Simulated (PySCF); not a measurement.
Compound: C₇H₇ (doublet state).
Atom-mapped SMILES: `[CH2:1][C:2]#[C:3]/[CH:4]=[CH:5]/[CH:6]=[CH2:7]` (hydrogens: H8, H9 on C1; H10 on C4; H11 on C5; H12 on C6; H13, H14 on C7)

Geometry (GFN2-xTB, Å), atoms numbered from 1 in this order:
```
atom  x, y, z in Å
C1    -3.8751   -0.3219    0.4980
C2    -2.6352   -0.2531    0.0279
C3    -1.4785   -0.1897   -0.4147
C4    -0.2110   -0.1115   -0.9039
C5     0.9034    0.0776   -0.1208
C6     2.2147    0.1764   -0.6529
C7     3.3148    0.3689    0.0917
H8    -4.0773   -0.2356    1.5521
H9    -4.7129   -0.4654   -0.1631
H10   -0.0864   -0.2024   -1.9782
H11    0.7823    0.1593    0.9510
H12    2.3094    0.0928   -1.7291
H13    3.2575    0.4616    1.1634
H14    4.2936    0.4425   -0.3485
```

The hyperfine couplings belong to this conformer and change with its torsions.

Computed, not measured: PySCF, UKS B3LYP, pcH-1 on C H, non-relativistic, mean-field spin-orbit, GIAO. One conformer (not necessarily the lowest) at the GFN2-xTB geometry, without solvent, vibrations or thermal averaging. The geometry wasn't refined by DFT: couplings that depend on bond lengths, twists or pyramidal angles can differ widely from those at the functional's own minimum. Stability of the SCF solution: not tested. ⟨S²⟩ is 0.808 where a pure state has 0.75.

Question: Where do the isotropic ENDOR lines of H8, H9, H11, H14, H13, H10 and H12 fall at 347.2 mT, to first order?

Answer: ν± = |νn ± a/2|, one line for each electron-spin manifold; νn = |g_N| × 7.62259 MHz/T × B.

```json
{"nuclei": "H8", "isotope": "1H", "g_N": "5.5857", "νn (MHz)": "14.78", "a_iso (MHz)": "-36.88", "lower line (MHz)": "3.66", "upper line (MHz)": "33.23"}
{"nuclei": "H9", "isotope": "1H", "g_N": "5.5857", "νn (MHz)": "14.78", "a_iso (MHz)": "-36.84", "lower line (MHz)": "3.64", "upper line (MHz)": "33.20"}
{"nuclei": "H11", "isotope": "1H", "g_N": "5.5857", "νn (MHz)": "14.78", "a_iso (MHz)": "-24.51", "lower line (MHz)": "2.53", "upper line (MHz)": "27.04"}
{"nuclei": "H14", "isotope": "1H", "g_N": "5.5857", "νn (MHz)": "14.78", "a_iso (MHz)": "-21.45", "lower line (MHz)": "4.06", "upper line (MHz)": "25.51"}
{"nuclei": "H13", "isotope": "1H", "g_N": "5.5857", "νn (MHz)": "14.78", "a_iso (MHz)": "-20.30", "lower line (MHz)": "4.63", "upper line (MHz)": "24.93"}
{"nuclei": "H10", "isotope": "1H", "g_N": "5.5857", "νn (MHz)": "14.78", "a_iso (MHz)": "15.22", "lower line (MHz)": "7.17", "upper line (MHz)": "22.39"}
{"nuclei": "H12", "isotope": "1H", "g_N": "5.5857", "νn (MHz)": "14.78", "a_iso (MHz)": "7.99", "lower line (MHz)": "10.79", "upper line (MHz)": "18.78"}
```

Question: Which pairs are centred on the nuclear Larmor frequency, and which on half the coupling?

Answer: Centred on νn, since |a| < 2νn: H11, H14, H13, H10 and H12. Centred on |a|/2 and split by 2νn: H8 and H9.

Question: At what field would the lower line of H11 fall to zero frequency?

Answer: Where νn = |a|/2, that is B = 12.26 MHz/(5.5857 × 7.62259 MHz/T) = 288 mT, as far as first order holds there.

H8 and H9 aren't averaged: C1 is flat or nearly so (angle sum 360°), and its turn about the short C1–C2 bond (1.33 Å) is taken as slow.

The run took 1.7 min wall (grids of density and orbitals included) on one thread of an Intel Xeon at 2.50 GHz, on a shared host, and the process peaked at 0.92 GiB of memory.
